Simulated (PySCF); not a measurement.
# ThO₂: PBE0 against B3LYP

Base calculation in PySCF with density fitting and no spin–orbit coupling, PBE0/RSC97/def2-TZVP (scalar-relativistic core potentials): singlet, C2v, Th–O 1.885 Å (×2); O–Th–O 118.8°; wavenumbers 151, 791, 843 cm⁻¹; dipole moment 6.66 D, gap between the highest occupied and lowest empty levels 4.27 eV, polar-tensor charge of Th 2.24 e.

What changes on going to B3LYP/RSC97/def2-TZVP (scalar-relativistic core potentials)?

The point group stays the same. Changes: mean bond to Th +0.017 Å, smallest bond angle -0.2 degrees, highest wavenumber -23 cm⁻¹, lowest wavenumber +3 cm⁻¹, dipole moment +0.15 D, gap between the highest occupied and lowest empty levels -0.58 eV, polar-tensor charge of Th -0.05 e. The new structure has Th–O 1.902 Å (×2); O–Th–O 118.6°, with wavenumbers 154, 767, 820 cm⁻¹.

Spin–orbit coupling is large for ThO₂ and is left out. Each species is the lowest minimum found with this bonding; other isomers or fragments can lie lower.

Run times: of two timed runs behind this (inputs of 3 atoms), the shorter took 47 s of wall time and the longer 50 s, on 4 threads of Arm Neoverse V2. The hosts were shared, so the times are rough.
